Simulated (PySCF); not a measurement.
Series: inverted singlet-triplet and singlet-fission chromophores. Isolated molecules, 0 K electronic values unless said otherwise. Each species was relaxed from one start; no search for lower structures was made at this level. Strings in code marks are SMILES.

The four lowest singlet excitations (Tamm–Dancoff). These are PBE-D3(BJ)/def2-SVP in PySCF values and carry that method's errors. Excitations are Tamm–Dancoff values on a coarser integration grid. The basis has no diffuse functions, so Rydberg states are missing or too high.

| state | energy (eV) | wavelength (nm) | oscillator strength |
|---|---|---|---|
| S1 | 1.44 | 859 | 0.000 |
| S2 | 3.79 | 327 | 0.115 |
| S3 | 4.49 | 276 | 0.028 |
| S4 | 4.56 | 272 | 0.000 |

Identify which member gives these states.
A) azulene `c1ccc2cccc-2cc1`
B) pentalene `C1=CC2=CC=CC2=C1`
C) calicene `C1=CC(=C2C=C2)C=C1`
D) sesquifulvalene `C1=CC=CC(=C2C=CC=C2)C=C1`

B, pentalene `C1=CC2=CC=CC2=C1`
